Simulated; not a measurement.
Reactions of `NB(Cl)CF`.

Calculated with an electronic-structure code (gas phase, PBE0-D4/def2-TZVP geometries, no zero-point term in ΔE). CBS: MP2 limit from def2 TZ/QZ plus the TZ coupled-cluster correction, frozen cores. This one scheme is used for every species, atoms too. DFT in def2-TZVPP. Open shells (•) are unrestricted, without spin–orbit coupling. Spin–orbit coupling would lower the free atoms: a little for B, C, Cl, F. For Ga, Ge outer-core shells are correlated without core-valence functions, so the limit isn't a true one: a few kJ/mol of doubt a bond, and 10 to 20 or more in all where bonds break to atoms. Scalar relativity is left out up to krypton. One conformer a species, not always the lowest.

| reaction | CCSD(T)/CBS(def2) (kcal/mol) |
| --- | --- |
| `NB(Cl)CF` + ethylene → `C=CB(N)CF` + HCl | 17.2 |
| `NB(Cl)CF` + H₂ → `CB(N)Cl` + H–F | -33.1 |
| `NB(Cl)CF` → `N[B]Cl`• + `[CH2]F`• | ? |
| `NB(Cl)CF` → B• + C• + Cl• + F• + 4 H• + N• | ? |
| `NB(Cl)CF` + H₂ → `NBCl` + fluoromethane | -7.9 |
| `NB(Cl)CF` + SiH₄ → `NB([SiH3])CF` + HCl | 20.5 |
| `NB(Cl)CF` + `OC=S` → `NB(Cl)OC=S` + fluoromethane | -26.5 |
| `NB(Cl)CF` + HCl → `NB(Cl)Cl` + fluoromethane | -20.8 |
| `NB(Cl)CF` + `[F][GeH2][GaH2]` → `FC[B](Cl)[GaH2]` + `[NH2][GeH2][F]` | 31.6 |
| `NB(Cl)CF` → `NBCl` + `[CH]F` | ? |

**Question.** Fill in the missing values. (Estimate.)

**Answer.** The calculation gave: `NB(Cl)CF` → `N[B]Cl`• + `[CH2]F`•: +104.0 kcal/mol; `NB(Cl)CF` → B• + C• + Cl• + F• + 4 H• + N•: +819.9 kcal/mol; `NB(Cl)CF` → `NBCl` + `[CH]F`: +92.1 kcal/mol.

Largest T1 diagnostic: 0.018, for `[CH]F`.

Wall-clock times of runs on species here (2 to 13 atoms): PBE0-D4/def2-TZVPP single point (20 runs), 0.05 to 6.5 s each; PBE0-D4/def2-TZVP vibrational analysis (18 runs), 0.15 s to 5.1 min each. They ran on 2 to 4 threads of various AMD EPYC, Arm Neoverse and Intel Xeon processors (where recorded). Some hosts were shared, so the times are rough. The program was a development build.
